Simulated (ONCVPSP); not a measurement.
**Plane-wave convergence, ONCV potential for At**

| Item | Value |
| --- | --- |
| Element | astatine |
| Generator | ONCVPSP 4.0.1 |
| Type | optimised norm-conserving Vanderbilt (ONCV) |
| Functional | PBEsol |
| Relativity | scalar-relativistic |
| Frozen core | [Xe] 4f14 5d10 |
| Valence charge | 7 |
| Reference configuration | 6s2 6p5 |
| Partial waves | 6s: rc 1.70 bohr, ncon 3, nbas 8, qcut 3.6 1/bohr, 1 projector; 6p: rc 1.70 bohr, ncon 4, nbas 7, qcut 3.9 1/bohr, local; d scattering state at 0.16 Ha: rc 1.95 bohr, ncon 3, nbas 7, qcut 4.5 1/bohr, 3 projectors, debl 2.2 Ha |
| Local potential | the p channel |
| Core correction | Teter function, fcfact 2, rcfact 1.5 |

For each optimised wave give the share of its norm inside rc, the residual kinetic energy above qcut (Ha) and the cutoffs (Ha) for errors of 10, 1, 0.1 and 0.01 mHa per electron.

```tsv
wave	norm inside rc	residual KE	10 mHa	1 mHa	0.1 mHa	0.01 mHa
6s	0.370	5.6e-03	5.8	21.4	64.1	112.4
6p	0.139	9.1e-03	5.7	45.7	54.9	91.2
d projector 1	0.039	1.3e-02	11.2	52.4	63.0	92.4
d projector 2	0.217	1.2e-01	64.9	81.6	106.8	not reached
d projector 3	0.146	4.9e-01	44.6	100.4	126.9	188.2
```

The occupied waves need 46 Ha and 64 Ha for 1 and 0.1 mHa. Note: ghosts flagged at negative energy: s at -47.8 eV, d at -39.4 eV; no localised positive-energy state flagged. A true bound ghost makes a file unfit for plane-wave use. 2 of 4 tests not solved or not reliable.

Cost: the ONCVPSP run behind this took 4.5 s (wall time) on one thread (processor not recorded).
